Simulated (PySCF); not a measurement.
Work out the structure from these simulated measurements.

Formula: C4H10AlF3O.

| Quantity | Value |
| --- | --- |
| Triplet | lowest triplet excitation (Tamm–Dancoff): 7.92 eV [TDA B3LYP/def2-SVPD] |
| Rotational structure | rotational constants A, B, C: 1.516, 1.187, 0.928 GHz [PBE0-D3(BJ)/def2-SVP] |
| 1H NMR | chemical shifts (computed TMS as zero) by class: 4.05 (4 H), 1.59 (6 H) ppm [GIAO B3LYP/pcSseg-1 (pcSseg-2 on Al)] |
| NMR, other nuclei | isotropic shieldings of nuclei other than C and H, by class: 276 (1 O), 374 (3 F), 510 (1 Al) ppm [GIAO B3LYP/pcSseg-1 (pcSseg-2 on Al)] |
| UV, first state | lowest singlet excitation: 8.09 eV (153 nm, f = 0.005) [TDDFT B3LYP/def2-SVPD] |
| XPS | C1s 291.4 (×2), C1s 293.4 (×2), O1s 540.5, F1s 691.3 (×3), Al1s 1568.1 eV [ΔSCF SCAN, pcX-2 on the ionised atom, pcseg-1 elsewhere, spin-free X2C] |
| 13C NMR | chemical shifts (computed TMS as zero) by class: 75.4 (2 C), 17.4 (2 C) ppm [GIAO B3LYP/pcSseg-1 (pcSseg-2 on Al)] |
| Dipole | 6.33 D [B3LYP/def2-SVPD] |
| UV, strongest line | among the 15 lowest singlet transitions: S15 at 9.79 eV (127 nm, f = 0.072) [TDDFT B3LYP/def2-SVPD] |

Gas-phase values; electronic properties from PySCF, density fitting. Levels stand in brackets. NMR shifts are as computed; neighbouring signals can stand in another order in a measured spectrum. Geometry: PBE0-D3(BJ)/def2-SVP, one conformer, isolated molecule. NMR classes are plain means over equivalent atoms (diastereotopic ones count apart unless rotation or inversion swaps them), as if these changed places fast.

**Question.** Give a SMILES that accounts for the data.

**Answer.** 4 carbons fall into 2 classes; from least to most shielded: carbon bonded to C, O and 2 H (75.4 ppm, 2 C), carbon bonded to C and 3 H (17.4 ppm, 2 C, up to 3.1 ppm apart in this geometry). Hydrogen classes from least to most shielded: 4 H on 2 like atoms (carbon bonded to C, O and 2 H) (4.05 ppm, a mean of values up to 1.3 ppm apart in this geometry), 6 H on 2 like atoms (carbon bonded to C and 3 H) (1.59 ppm, a mean of values up to 1.5 ppm apart in this geometry). The other shieldings belong to: 276 ppm, oxygen bonded to Al and 2 C; 374 ppm, fluorine bonded to Al; 510 ppm, aluminium bonded to 3 F and O. The core levels belong to: C1s 291.4 eV, carbon bonded to C and 3 H; C1s 293.4 eV, carbon bonded to C, O and 2 H; O1s 540.5 eV, oxygen bonded to Al and 2 C; F1s 691.3 eV, fluorine bonded to Al; Al1s 1568.1 eV, aluminium bonded to 3 F and O. One atom of each topological class was ionised and stands for its class. The optimised geometry has point group C1 and is an asymmetric top. Structure: `CC[O](CC)->[Al]([F])([F])[F]` (Al(OEt2)F3). The assignments are read from this structure; whether some other isomer fits the data as well wasn't checked.

Timing: 4 timed runs behind this (inputs of 19 atoms) took 23 s to 1.9 min of wall time each, on 2 threads of Intel Xeon 6975P-C. Among them: B3LYP/pcSseg-1 Al:pcSseg-2 NMR shielding, 23 s; TDDFT B3LYP/def2-SVPD, 63 s; PBE0-D3(BJ)/def2-SVP geometry optimisation, 1.9 min. This isn't a like-for-like benchmark. The hosts were shared with other jobs, which can slow a run.
